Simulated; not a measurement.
Fractional charge and spin in the 7p shell of livermorium: the spin-up occupation runs from 1 to 2 and the spin-down occupation from 1 to 2; the fullest corner is Lv, [Rn] 5f14 6d10 7s2 7p(up 2, down 2). All-electron calculation, scalar-relativistic Kohn-Sham, BLYP, spin-polarised, spherical densities, finite nucleus; Fermi nuclear charge, rms radius of each element as measured or else 0.836 A^(1/3) + 0.57 fm. Program: a radial shooting solver on a logarithmic mesh with Libxc functionals. Energy (eV) above the fullest corner. The planes named below are the two flat planes that join the four corners, with an edge along up + down = one added electron.

| down \ up | 1 | 1.25 | 1.5 | 1.75 | 2 |
|---|---|---|---|---|---|
| 1 | 24.149 | 19.485 | 15.295 | 11.570 | 8.302 |
| 1.25 | 19.485 | 15.329 | 11.636 | 8.397 | 5.601 |
| 1.5 | 15.295 | 11.636 | 8.428 | 5.662 | 3.326 |
| 1.75 | 11.570 | 8.397 | 5.662 | 3.355 | 1.463 |
| 2 | 8.302 | 5.601 | 3.326 | 1.463 | 0.000 |

Corners above the fullest one (they belong to Lv+ and the next ion): (up 2, down 1) 8.302 eV, (up 1, down 2) 8.302 eV, (up 1, down 1) 24.149 eV. With half an added electron in each spin the energy lies 0.126 eV from the planes, and with half an added electron in spin up alone -0.931 eV. The planes are only a guide here: the flat-plane condition holds for ground states with one frontier orbital, while this shell is degenerate and averaged over m.

Timing: 15 timed runs behind this took 0.32 to 0.33 s of wall time each (median 0.32 s), on one thread (processor not recorded).
